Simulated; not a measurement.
Effect of the nuclear size on neutral meitnerium, [Rn] 5f14 6d7 7s2. Calculated with a radial shooting solver on a logarithmic mesh with Libxc functionals: Dirac Kohn-Sham, PBE, spin-unpolarised, spherical densities, finite nucleus; open shells fill j = l - 1/2 first; Fermi nuclear charge, rms radius 6.02 fm. The rms radius is varied about that value; shifts are against it.

| rms radius (fm) | total energy shift (eV) | density at nucleus (e/bohr^3) | 1s1/2 shift (meV) | 2s1/2 shift (meV) | 6s1/2 shift (meV) | 6p1/2 shift (meV) | 7s1/2 shift (meV) | 6d5/2 shift (meV) | 7p1/2 (empty) shift (meV) |
|---|---|---|---|---|---|---|---|---|---|
| 4.8157 | -742 | 3.242e+07 | -268000 | -55200 | -250 | -24.6 | -23.2 | 10.3 | 1.83 |
| 5.6584 | -225 | 2.821e+07 | -81400 | -16700 | -75.7 | -7.49 | -7.02 | 3.12 | 0.552 |
| 6.0196 | 0 | 2.675e+07 | 0.000 | 0.000 | 0.000 | 0.000 | 0.000 | 0.000 | 0.000 |
| 6.6095 | 372 | 2.467e+07 | 134000 | 27600 | 125 | 12.5 | 11.6 | -5.15 | -0.908 |
| 7.3078 | 818 | 2.261e+07 | 296000 | 60600 | 274 | 27.5 | 25.4 | -11.3 | -1.99 |

Slopes of the eigenvalues against <r^2> in GHz/fm^2, as finite differences over the two radii next to the reference (eigenvalue slopes, not the field-shift constants of lines): 1s1/2 4470000, 2s1/2 918000, 6s1/2 4150, 6p1/2 413, 7s1/2 385, 6d5/2 -171, 7p1/2 (empty) -30.2.

Run times: 5 timed runs behind this took 0.3 to 0.31 s of wall time each (median 0.3 s), on one thread (processor not recorded).
